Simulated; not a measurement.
Reactions of CH$_{5}$NOSi, SMILES `N[SiH2]C=O`.

Isolated molecules relaxed with PBE0-D4/def2-TZVP; ΔE leaves out vibrations. CBS: MP2 limit from def2 TZ/QZ plus the TZ coupled-cluster correction, frozen cores. This one scheme is used for every species. DFT in def2-TZVPP. Elements past krypton have def2 core potentials. For Br, Ge, Te outer-core shells are correlated without core-valence functions, which leaves a few kJ/mol of doubt a bond. Scalar relativity is left out up to krypton. One conformer a species, not always the lowest.

```json
{"reaction": "`N[SiH2]C=O` + `C[N](C)[Zn][Br]` → `N[SiH](Br)C=O` + `C[N](C)[ZnH]`", "CCSD(T)/CBS(def2) (kJ/mol)": "40"}
{"reaction": "`N[SiH2]C=O` → `O[SiH]1CN1`", "CCSD(T)/CBS(def2) (kJ/mol)": "-56"}
{"reaction": "`N[SiH2]C=O` + `N[SiH](O)S` → `N[SiH2]S[SiH](N)O` + `C=O`", "CCSD(T)/CBS(def2) (kJ/mol)": "?"}
{"reaction": "`N[SiH2]C=O` + `N[SiH](O)Cl` → `N[SiH2]O[SiH](N)Cl` + `C=O`", "CCSD(T)/CBS(def2) (kJ/mol)": "-141"}
{"reaction": "`N[SiH2]C=O` + `N=C(N)N` → `N=C(N)[SiH2]N` + `NC=O`", "CCSD(T)/CBS(def2) (kJ/mol)": "?"}
{"reaction": "`N[SiH2]C=O` + CH₃NH₂ → `CN[SiH2]C=O` + NH₃", "CCSD(T)/CBS(def2) (kJ/mol)": "-4"}
{"reaction": "`N[SiH2]C=O` + `B[TeH]` → `B[Te][SiH2]N` + `C=O`", "CCSD(T)/CBS(def2) (kJ/mol)": "-75"}
{"reaction": "`N[SiH2]C=O` → `NC=O` + `[SiH2]`", "CCSD(T)/CBS(def2) (kJ/mol)": "?"}
{"reaction": "`N[SiH2]C=O` + silanol → `O=C[SiH2]O[SiH3]` + NH₃", "CCSD(T)/CBS(def2) (kJ/mol)": "-65"}
{"reaction": "`N[SiH2]C=O` + `[SiH3][O][GeH2][SH]` → `N[SiH2][GeH2][SH]` + `O=CO[SiH3]`", "CCSD(T)/CBS(def2) (kJ/mol)": "-7"}
```

(1) Fill in the missing values. (An estimate is asked.)

Largest T1 diagnostic: 0.016, for `NC=O`.

## Answers

(1) Computed: `N[SiH2]C=O` + `N[SiH](O)S` → `N[SiH2]S[SiH](N)O` + `C=O`: -102.8 kJ/mol; `N[SiH2]C=O` + `N=C(N)N` → `N=C(N)[SiH2]N` + `NC=O`: -64.0 kJ/mol; `N[SiH2]C=O` → `NC=O` + `[SiH2]`: +228.3 kJ/mol.

Wall times of runs on species here (3 to 14 atoms): PBE0-D4/def2-TZVPP single point (24 runs), 0.25 to 15 s each on 2 to 4 threads, plus one NVIDIA H100 GPU for 3 of the runs; PBE0-D4/def2-TZVP vibrational analysis (17 runs), 0.9 s to 6.3 min each on 2 to 4 threads, plus one NVIDIA H100 GPU for one of the runs. They ran on various AMD EPYC, Arm Neoverse and Intel Xeon processors (where recorded). Some hosts and some GPUs were shared, so the times are rough. The program was a development build.
